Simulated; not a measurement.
Program: an electronic-structure code.

Input file:

```yaml
crystal:
  periodic: [false, false, false]
  atoms:
    - { symbol: "N", position_ang: [1.85481, -1.79323, -0.054015] }
    - { symbol: C, position_ang: [1.084897, -0.66016, 0.308727] }
    - { symbol: O, position_ang: [-0.282675, -0.752451, -0.155721] }
    - { symbol: Si, position_ang: [-1.501352, 0.328092, 0.131223] }
    - { symbol: C, position_ang: [-0.969002, 2.094944, -0.44841] }
    - { symbol: O, position_ang: [0.178211, 2.352047, -0.745367] }
    - { symbol: H, position_ang: [1.905867, -1.892832, -1.067353] }
    - { symbol: H, position_ang: [1.44999, -2.65084, 0.320516] }
    - { symbol: H, position_ang: [1.530305, 0.250256, -0.120721] }
    - { symbol: H, position_ang: [1.07607, -0.564151, 1.410032] }
    - { symbol: H, position_ang: [-1.85883, 0.44301, 1.581734] }
    - { symbol: H, position_ang: [-2.696543, -0.099273, -0.64478] }
    - { symbol: H, position_ang: [-1.751347, 2.909887, -0.501166] }
basis:
  gaussian: { orbitals: def2-SVP }
hamiltonian:
  xc: b3lyp
  dispersion: d4
neb:
  order_check: false
  images: 9
  f_tol: 0.03
  max_iterations: 8
  max_displacement: 0.5
  optimiser: fire
  final_atoms:
    - { symbol: "N", position_ang: [1.61133973, -1.94026274, -0.19776604] }
    - { symbol: C, position_ang: [0.96111715, -0.74282437, 0.17899549] }
    - { symbol: O, position_ang: [-0.42454789, -0.76243823, -0.22471352] }
    - { symbol: Si, position_ang: [-1.56715936, 0.37021009, 0.13936394] }
    - { symbol: C, position_ang: [-0.96452201, 2.12606416, -0.4064385] }
    - { symbol: O, position_ang: [0.19052426, 2.3424397, -0.707786] }
    - { symbol: H, position_ang: [2.36393844, -1.85197877, -0.86746005] }
    - { symbol: H, position_ang: [1.81875888, -2.60019263, 0.54069529] }
    - { symbol: H, position_ang: [1.42978978, 0.13268987, -0.29708704] }
    - { symbol: H, position_ang: [0.9892862, -0.59288186, 1.27654492] }
    - { symbol: H, position_ang: [-1.86091266, 0.47167299, 1.60665707] }
    - { symbol: H, position_ang: [-2.81657439, 0.03607744, -0.59524378] }
    - { symbol: H, position_ang: [-1.71063713, 2.97672335, -0.43106278] }
  initial_path: idpp
  relax_end_points: true
```

Launched with:

```bash
$ dft run input.yaml --threads 2 --pin off --max-ram 3072MiB --backend cpu --events-out ev --progress --plain --runs-dir out
```

What happens when this is run?

The program refused the input.

```
Error: invalid value for `basis.gaussian`: such a run doesn't read neb.relax_end_points; remove what it names
```

The B3LYP-D4/def2-SVP path search behind this (13 atoms in its input) lasted 0.02 s of wall time on 2 threads of Intel Xeon 6975P-C (Granite Rapids). The host was shared with other jobs. The program was a development build.
